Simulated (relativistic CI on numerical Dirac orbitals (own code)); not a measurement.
# Md²⁺: resonant inelastic scattering at the M4,5 edge

Computed with this model: Dirac-Coulomb-Breit CI, orbitals from a KLI potential per configuration, QED by a radiative potential, valence Slater integrals scaled by 0.7, Kramers-Heisenberg scattering through one core-hole configuration in a parametric crystal field; configurations [Rn] 5f13 → [Ar] 3d9 4s2 4p6 4d10 4f14 5s2 5p6 5d10 5f14 6s2 6p6; 300 K; core-hole width 4.5 eV; summed over polarisations. Incident energies are the highest absorption maxima for each field (at most a few, so the weaker spin-orbit partner edge can be absent), on the computed scale of the free ion. Intensities are in per cent of the strongest line above 0.02 eV; levels within 1 cm⁻¹ are merged; final levels count from the ground level, the first row holds all elastic scattering, lines under 0.4 are left out and each table stops after 24 rows. The scale of the Slater integrals is a model choice and moves the terms in proportion.

Field parameters in Wybourne normalisation; cubic f-shell fields have B⁴₄ = √(5/14) B⁴₀ and B⁶₄ = −√(7/2) B⁶₀. The field is a parameter set, without covalency.

S is read from ⟨S²⟩ = S(S + 1).

Oh, B40 = 1700, B60 = 1000 cm⁻¹:

| Final level (eV) | Degeneracy | Irrep | S | 4613.8 eV |
| --- | --- | --- | --- | --- |
| 0.000 | 2 | Γ6 | 0.50 | 83.0 |
| 0.083 | 4 | Γ8 | 0.50 | 100.0 |
| 0.099 | 2 | Γ7 | 0.50 | 20.2 |
| 1.999 | 4 | Γ8 | 0.50 | 7.3 |
| 2.058 | 2 | Γ7 | 0.50 | 3.7 |

Oh, B40 = -3800, B60 = -1260 cm⁻¹:

| Final level (eV) | Degeneracy | Irrep | S | 4613.8 eV |
| --- | --- | --- | --- | --- |
| 0.000 | 2 | Γ7 | 0.50 | 128.2 |
| 0.066 | 4 | Γ8 | 0.50 | 100.0 |
| 0.210 | 2 | Γ6 | 0.50 | 29.5 |
| 1.949 | 2 | Γ7 | 0.50 | 3.6 |
| 2.088 | 4 | Γ8 | 0.50 | 11.6 |

For the first field the strongest loss at the lowest incident energy is the level at 0.08 eV (S = 0.50, against 0.50 in the thermal ground state).
